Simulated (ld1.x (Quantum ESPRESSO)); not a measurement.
The numbers below are computed, except where a source is named.
# Pseudopotentials across the periodic table

Generated with ld1.x 7.5 (TM, RRKJ, ultrasoft, PAW), atompaw 4.2 or ONCVPSP 4.0.1. The cutoff is in Ry: for ld1.x and atompaw files where the sum of valence levels is converged to 10 mRy in a Bessel basis, for ONCV files where the hardest occupied wave has 1 mHa per electron of residual kinetic energy. The error is the largest all-electron minus pseudo excitation energy over each file’s own four to seven test configurations (ionisations up to +4, promotions, holes and added fractions of an electron), all of which were solved. The labels leave out finer settings (local radius, basis sizes, second energies), which also bear on the numbers. Spin-polarised tests are not counted. The rows are a selection from randomly drawn settings: files with unsolved tests, undetermined cutoffs or missed reference levels are left out.

A true bound ghost makes a file unfit for plane-wave use even where its test errors are small: the radial tests pick states by their node count and pass the ghost by.

```csv
element,potential,cutoff (Ry),largest error (meV),bound ghosts
Li,"ultrasoft, PBEsol, scalar-relativistic, rc 1.10/4.50/3.70 (spd), local smoothed, core correction no, reference 1s2 2s0.5 2p0",40,+973,none
P,"PAW, PBE, scalar-relativistic, rc 1.60/1.95 (sp), local smoothed, core correction yes, reference 3s2 3p3",15,-132,none
Fe,"TM, PBE, scalar-relativistic, rc 2.30/1.10/1.45 (spd), local p, core correction no, reference 3p6 3d6 4s1 4p0",120,+77,s
Cu,"TM, PBE, scalar-relativistic, rc 1.20/1.00/1.30 (spd), local s, core correction yes, reference 3s2 3p6 3d10 4s0 4p0",160,+1521,none
Mo,"TM, PW91, scalar-relativistic, rc 2.35/2.05/2.20 (spd), local d, core correction no, reference 4p6 4d5.5 5s0.5 5p0",35,-35,s
Sn,"PAW, LDA (PZ), scalar-relativistic, rc 2.35/2.60/1.85 (spd), local smoothed, core correction yes, reference 4d10 5s2 5p1.5",35,-28,none
Au,"PAW, PBE, scalar-relativistic, rc 2.40/2.95/1.90 (spd), local smoothed, core correction yes, reference 5d9 6s0 6p0",35,-384,"s, p"
Rn,"TM semilocal, LDA (PZ), scalar-relativistic, rc 1.28/2.20 (sp), local p, core correction yes, reference 6s2 6p5.5",140,-132,none
```

Problem. Fill in the row for Ga: TM, LDA (PZ), scalar-relativistic, rc 1.90/2.25/1.42 (spd), local p, core correction yes, reference 4s2 4p1.

Solution. cutoff 15 Ry, largest error -191 meV, bound ghosts: s.

Time and hardware: 9 timed runs behind this took 1.1 to 3.4 s of wall time each (median 1.9 s), on one thread (processor not recorded).
